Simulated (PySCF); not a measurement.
PySCF input (BP86/def2-TZVPD) for TeH⁺ held as a restricted closed-shell singlet. This is not the ground state, which is a triplet with one electron in each of the two π orbitals. Here both electrons are put in one π orbital, which breaks the cylindrical symmetry and leaves the empty π orbital below the filled one:

```python
from pyscf import gto, scf, dft

mol = gto.M(
    atom='''
    Te   -0.00000000   -0.00000000   -0.03157231
    H     0.00000000    0.00000000    1.64175989
    ''',
    basis='def2-tzvpd',
    ecp='def2-tzvp',
    charge=1,
    spin=0,
    verbose=4,
)

mf = dft.RKS(mol, xc='bp86').density_fit(auxbasis='def2-universal-jkfit')
mf.grids.level = 3
mf.conv_tol = 1e-9
mf.max_cycle = 100
mf.max_memory = 1500
mf.kernel()
if not mf.converged:
    mf = mf.newton()
    mf.kernel(mf.make_rdm1())
mf.analyze()
```

Output (the meta-Löwdin populations at the end are not physical shell occupations: the filled Te 4p and 4d shells come out far from full; and the positive "HOMO-LUMO gap" in the SCF summary does not match the final orbital energies, in which the empty MO #13 lies below the filled MO #12):

```
ECP def2-tzvp not found for  H
PySCF version 2.14.0

[INPUT] verbose = 4
[INPUT] num. atoms = 2
[INPUT] num. electrons = 24
[INPUT] charge = 1
[INPUT] spin (= nelec alpha-beta = 2S) = 0
[INPUT] symmetry False subgroup None
[INPUT] Mole.unit = angstrom
[INPUT] Symbol           X                Y                Z      unit          X                Y                Z       unit  Magmom
[INPUT]  1 Te     0.000000000000   0.000000000000  -0.031572310000 AA    0.000000000000   0.000000000000  -0.059663019020 Bohr   0.0
[INPUT]  2 H      0.000000000000   0.000000000000   1.641759890000 AA    0.000000000000   0.000000000000   3.102476554396 Bohr   0.0

nuclear repulsion = 7.58979780708218
number of shells = 24
number of NR pGTOs = 112
number of NR cGTOs = 68
basis = def2-tzvpd
ecp = def2-tzvp

******** <class 'pyscf.df.df_jk.DFRKS'> ********
method = DFRKS
initial guess = minao
damping factor = 0
level_shift factor = 0
DIIS = <class 'pyscf.scf.diis.CDIIS'>
diis_start_cycle = 1
diis_space = 8
diis_damp = 0
SCF conv_tol = 1e-09
SCF conv_tol_grad = None
SCF max_cycles = 100
direct_scf = False
XC library pyscf.dft.libxc version 7.1.2
    S. Lehtola, C. Steigemann, M. J. T. Oliveira, and M. A. L. Marques,  SoftwareX 7, 1–5 (2018)
XC functionals = bp86
    A. D. Becke,  Phys. Rev. A 38, 3098 (1988)
    J. P. Perdew,  Phys. Rev. B 33, 8822 (1986)
    J. P. Perdew,  Phys. Rev. B 34, 7406–7406 (1986)
radial grids:
    Treutler-Ahlrichs [JCP 102, 346 (1995); DOI:10.1063/1.469408] (M4) radial grids

becke partition: Becke, JCP 88, 2547 (1988); DOI:10.1063/1.454033
pruning grids: <function nwchem_prune>
grids dens level: 3
symmetrized grids: False
atomic radii adjust function: <function treutler_atomic_radii_adjust>
small_rho_cutoff = 0
Set gradient conv threshold to 3.16228e-05
Initial guess from minao.
tot grids = 31768
init E= -227.182801072066

WARN: HOMO -0.920727611418663 == LUMO -0.920727611418659

cycle= 1 E= -267.116936612679  delta_E= -39.9  |g|= 2.95  |ddm|= 27.9
  HOMO = -0.315666101030175  LUMO = -0.282703083124829  gap/eV = 0.89697
cycle= 2 E= -267.086548341447  delta_E= 0.0304  |g|=  3.2  |ddm|= 9.04
  HOMO = -0.490272571868325  LUMO = -0.489010794186964  gap/eV = 0.03433
[...]

WARN: HOMO -0.48123582509838825 > LUMO -0.5169026447194439 was found in the canonicalized orbitals.

converged SCF energy = -268.344070098794
**** SCF Summaries ****
Total Energy =                        -268.344070098793850
Nuclear Repulsion Energy =               7.589797807082180
One-electron Energy =                 -474.759082995081712
Two-electron Energy =                  198.825215089205727
Two-electron Coulomb Energy =          219.776595810901455
DFT Exchange-Correlation Energy =      -20.951380721695728
HOMO-LUMO gap [eV] =                     1.249455436223549
**** MO energy ****
MO #1   energy= -6.38821853438937  occ= 2
MO #2   energy= -4.57911068697358  occ= 2
MO #3   energy= -4.55580091232314  occ= 2
MO #4   energy= -4.54315443013518  occ= 2
MO #5   energy= -1.85721133809307  occ= 2
MO #6   energy= -1.85300879263183  occ= 2
MO #7   energy= -1.84239083500159  occ= 2
MO #8   energy= -1.82384735452997  occ= 2
MO #9   energy= -1.82349603424734  occ= 2
MO #10  energy= -0.881040966085256 occ= 2
MO #11  energy= -0.604755478370301 occ= 2
MO #12  energy= -0.481235825098388 occ= 2
MO #13  energy= -0.516902644719444 occ= 0
MO #14  energy= -0.295245156360205 occ= 0
MO #15  energy= -0.172045978965729 occ= 0
MO #16  energy= -0.15132838487795  occ= 0
MO #17  energy= -0.140514022700348 occ= 0
MO #18  energy= -0.133565075093711 occ= 0
MO #19  energy= -0.126173295412202 occ= 0
MO #20  energy= -0.118820443047998 occ= 0
MO #21  energy= -0.112995966375789 occ= 0
MO #22  energy= -0.107488092054745 occ= 0
MO #23  energy= -0.0349430065054978 occ= 0
MO #24  energy= 0.00035877748141655 occ= 0
MO #25  energy= 0.0204997474761794 occ= 0
MO #26  energy= 0.0281030250832821 occ= 0
MO #27  energy= 0.0327790139380836 occ= 0
MO #28  energy= 0.0380487017589581 occ= 0
MO #29  energy= 0.0687333159424536 occ= 0
MO #30  energy= 0.0857462372931072 occ= 0
MO #31  energy= 0.0903503567006023 occ= 0
MO #32  energy= 0.0905175906376483 occ= 0
MO #33  energy= 0.102992792930305  occ= 0
MO #34  energy= 0.119912521574739  occ= 0
MO #35  energy= 0.239900496900223  occ= 0
MO #36  energy= 0.366856826719616  occ= 0
MO #37  energy= 0.445359314255181  occ= 0
MO #38  energy= 0.445836533123901  occ= 0
MO #39  energy= 0.446869650622905  occ= 0
MO #40  energy= 0.448680773740208  occ= 0
MO #41  energy= 0.469536697716629  occ= 0
MO #42  energy= 0.49618907560519   occ= 0
MO #43  energy= 0.609251235563737  occ= 0
MO #44  energy= 0.699939045920432  occ= 0
MO #45  energy= 0.728678612496263  occ= 0
MO #46  energy= 0.828805850767645  occ= 0
MO #47  energy= 1.06526157465443   occ= 0
MO #48  energy= 1.06817417390516   occ= 0
MO #49  energy= 1.07088449674542   occ= 0
MO #50  energy= 1.09098852865905   occ= 0
MO #51  energy= 1.09272420628086   occ= 0
MO #52  energy= 1.36704693590153   occ= 0
MO #53  energy= 1.37671703898302   occ= 0
MO #54  energy= 1.87139255194789   occ= 0
MO #55  energy= 2.36463438924212   occ= 0
MO #56  energy= 2.40610583282069   occ= 0
MO #57  energy= 2.4062674167858    occ= 0
MO #58  energy= 2.40923184134664   occ= 0
MO #59  energy= 2.40938808245654   occ= 0
MO #60  energy= 2.46741382074187   occ= 0
MO #61  energy= 2.49659513198604   occ= 0
MO #62  energy= 2.65230698503497   occ= 0
MO #63  energy= 3.55598996124634   occ= 0
MO #64  energy= 38.3188617408936   occ= 0
MO #65  energy= 38.3297805051694   occ= 0
MO #66  energy= 38.4173750450808   occ= 0
MO #67  energy= 40.3678449634738   occ= 0
MO #68  energy= 104.742262547825   occ= 0
 ** Mulliken pop on meta-lowdin orthogonal AOs  **
 ** Mulliken pop  **
pop of  0 Te 4s           1.77882
pop of  0 Te 5s           1.92613
pop of  0 Te 6s           0.03379
pop of  0 Te 7s           0.00057
pop of  0 Te 8s           0.05954
pop of  0 Te 9s           0.01307
pop of  0 Te 10s          0.10517
pop of  0 Te 4px          0.01274
pop of  0 Te 4py          0.31318
pop of  0 Te 4pz          0.29043
pop of  0 Te 5px          1.67054
pop of  0 Te 5py          1.71093
pop of  0 Te 5pz          1.70935
pop of  0 Te 6px          0.15925
pop of  0 Te 6py          1.71173
pop of  0 Te 6pz          0.05662
pop of  0 Te 7px          0.39928
pop of  0 Te 7py          0.02426
pop of  0 Te 7pz          0.00131
pop of  0 Te 8px          0.14381
pop of  0 Te 8py          0.00279
pop of  0 Te 8pz          0.00049
pop of  0 Te 9px          0.10704
pop of  0 Te 9py          0.00166
pop of  0 Te 9pz          0.00006
pop of  0 Te 4dxy         1.35947
pop of  0 Te 4dyz         1.36368
pop of  0 Te 4dz^2        1.36391
pop of  0 Te 4dxz         1.36251
pop of  0 Te 4dx2-y2      1.99585
pop of  0 Te 5dxy         0.27430
pop of  0 Te 5dyz         0.25734
pop of  0 Te 5dz^2        0.27276
pop of  0 Te 5dxz         0.28697
pop of  0 Te 5dx2-y2      0.00196
pop of  0 Te 6dxy         0.18047
pop of  0 Te 6dyz         0.16903
[...]
```
